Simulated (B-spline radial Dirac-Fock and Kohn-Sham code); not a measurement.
**No⁺: non-radiative channels of the M3 vacancy**

System: nobelium as No⁺ in the configuration [Rn] 5f14 6d1 (not the ground configuration).

The computed values come from an atomic code on a B-spline grid: independent-particle radiative and Coulomb Auger rates from relativistic LDA hole-state orbitals, with Dirac-Fock energies. Kinetic energies are configuration averages from the vacuum level; the two-hole energies are estimated from single-hole states.

| transition | kinetic energy (eV) | width (meV) | share (%) |
| --- | --- | --- | --- |
| M3-M5N6 | 262.1 | 3070 | 24.9 |
| M3-M5N7 | 285.4 | 3710 | 30.1 |
| M3-M5O1 | 438.0 | 360 | 2.9 |
| M3-M5O2 | 526.5 | 402 | 3.3 |
| M3-M5O3 | 638.3 | 349 | 2.8 |
| M3-M5O7 | 937.2 | 243 | 2.0 |
| M3-N3N5 | 3121.3 | 286 | 2.3 |
| M3-N3N6 | 3545.2 | 226 | 1.8 |
| M3-N3N7 | 3566.7 | 256 | 2.1 |
| M3-N6N7 | 4391.1 | 276 | 2.2 |

Coster-Kronig rates are the weakest part of this model and often come out 1.5 to 2.5 times too large. The listed channels hold 75 % of the non-radiative rate. Summed by principal shells, of 12.3 eV in all: MMN 55.0 %, MNN 18.4 %, MMO 18.3 %, MNO 5.5 %, MMP 1.8 %, MOO 0.4 %.
